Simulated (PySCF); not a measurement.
Isomers of C5H11NOSi2, mass 157.038 u with the commonest isotopes. Level of theory: PBE0/pcSseg-1 in PySCF (dipole) on a GFN2-xTB geometry, gas phase. One conformer each, none proved a minimum here; rigid rotors.

Question: Order these by dipole moment, largest first.
A. `[CH3:1][C:2]#[C:3][CH2:4][C:5](=[O:6])[Si@H:7]([NH2:8])[SiH3:9]` with C3–C4–C5–O6 145°, C4–C5–Si7–N8 -152°, C5–Si7–N8–H -162° and -19°
B. `[CH:1]#[C:2][Si@:3]([NH2:4])([SiH3:5])[CH2:6][CH2:7][CH:8]=[O:9]` with C2–Si3–N4–H 153° and -68°, C2–Si3–C6–C7 -68°, Si3–C6–C7–C8 -79°, C6–C7–C8–O9 0°
C. `[CH3:1][C:2](=[O:3])[Si@@H:4]1[CH:5]=[CH:6][CH2:7][NH:8][SiH2:9]1` with C1–C2–Si4–C5 48°, C2–Si4–C5–C6 -100°, C5–C6–C7–N8 -48°, C6–C7–N8–Si9 71°, C7–N8–Si9–Si4 -40°

Answer: C (3.50 D), A (2.14 D), B (1.92 D).

Question: Order these by rotational constant A, smallest first.
A. `[CH3:1][C:2](=[O:3])[Si@@H:4]1[CH:5]=[CH:6][CH2:7][NH:8][SiH2:9]1` with C1–C2–Si4–C5 48°, C2–Si4–C5–C6 -100°, C5–C6–C7–N8 -48°, C6–C7–N8–Si9 71°, C7–N8–Si9–Si4 -40°
B. `[N:1]#[C:2][CH2:3][C@@H:4]1[CH2:5][SiH2:6][SiH2:7][CH2:8][O:9]1` with C2–C3–C4–C5 -65°, C3–C4–C5–Si6 176°, C4–C5–Si6–Si7 40°, C5–Si6–Si7–C8 -30°, Si6–Si7–C8–O9 45°
C. `[CH3:1][C:2]#[C:3][CH2:4][C:5](=[O:6])[Si@H:7]([NH2:8])[SiH3:9]` with C3–C4–C5–O6 145°, C4–C5–Si7–N8 -152°, C5–Si7–N8–H -162° and -19°
D. `[CH:1]#[C:2][Si@:3]([NH2:4])([SiH3:5])[CH2:6][CH2:7][CH:8]=[O:9]` with C2–Si3–N4–H 153° and -68°, C2–Si3–C6–C7 -68°, Si3–C6–C7–C8 -79°, C6–C7–C8–O9 0°

Answer: C (1370 MHz), D (1430 MHz), A (1787 MHz), B (2204 MHz).

Question: Order these by out-of-plane moment Σ m c² = (Ia + Ib − Ic)/2, largest first.
A. `[CH3:1][C:2](=[O:3])[Si@@H:4]1[CH:5]=[CH:6][CH2:7][NH:8][SiH2:9]1` with C1–C2–Si4–C5 48°, C2–Si4–C5–C6 -100°, C5–C6–C7–N8 -48°, C6–C7–N8–Si9 71°, C7–N8–Si9–Si4 -40°
B. `[CH:1]#[C:2][Si@:3]([NH2:4])([SiH3:5])[CH2:6][CH2:7][CH:8]=[O:9]` with C2–Si3–N4–H 153° and -68°, C2–Si3–C6–C7 -68°, Si3–C6–C7–C8 -79°, C6–C7–C8–O9 0°
C. `[N:1]#[C:2][CH2:3][C@@H:4]1[CH2:5][SiH2:6][SiH2:7][CH2:8][O:9]1` with C2–C3–C4–C5 -65°, C3–C4–C5–Si6 176°, C4–C5–Si6–Si7 40°, C5–Si6–Si7–C8 -30°, Si6–Si7–C8–O9 45°
D. `[CH3:1][C:2]#[C:3][CH2:4][C:5](=[O:6])[Si@H:7]([NH2:8])[SiH3:9]` with C3–C4–C5–O6 145°, C4–C5–Si7–N8 -152°, C5–Si7–N8–H -162° and -19°

Answer: A (98.10 u·Å²), B (97.07 u·Å²), D (61.05 u·Å²), C (28.97 u·Å²).

```json
{"SMILES": "C#C[Si@](N)([SiH3])CCC=O", "point group": "C1", "Ia (u·Å²)": "353.51", "Ib (u·Å²)": "643.63", "Ic (u·Å²)": "803.00", "κ": "-0.61", "μa (D)": "0.61", "μb (D)": "1.71", "μc (D)": "0.62"}
{"SMILES": "CC#CCC(=O)[Si@H](N)[SiH3]", "point group": "C1", "Ia (u·Å²)": "368.85", "Ib (u·Å²)": "595.37", "Ic (u·Å²)": "842.11", "κ": "-0.35", "μa (D)": "1.66", "μb (D)": "1.04", "μc (D)": "0.85"}
{"SMILES": "CC(=O)[Si@@H]1C=CCN[SiH2]1", "point group": "C1", "Ia (u·Å²)": "282.83", "Ib (u·Å²)": "594.99", "Ic (u·Å²)": "681.63", "κ": "-0.79", "μa (D)": "3.09", "μb (D)": "1.59", "μc (D)": "0.43"}
{"SMILES": "N#CC[C@@H]1C[SiH2][SiH2]CO1", "point group": "C1", "Ia (u·Å²)": "229.27", "Ib (u·Å²)": "732.92", "Ic (u·Å²)": "904.25", "κ": "-0.84", "μa (D)": "3.08", "μb (D)": "1.59", "μc (D)": "0.44"}
```

Cost: 4 timed runs behind this (PBE0/pcSseg-1 NMR shielding; inputs of 20 atoms) took 46 to 98 s of wall time each, on one thread of Arm Neoverse N1 or Arm Neoverse V2. The hosts were shared, so the times are rough.
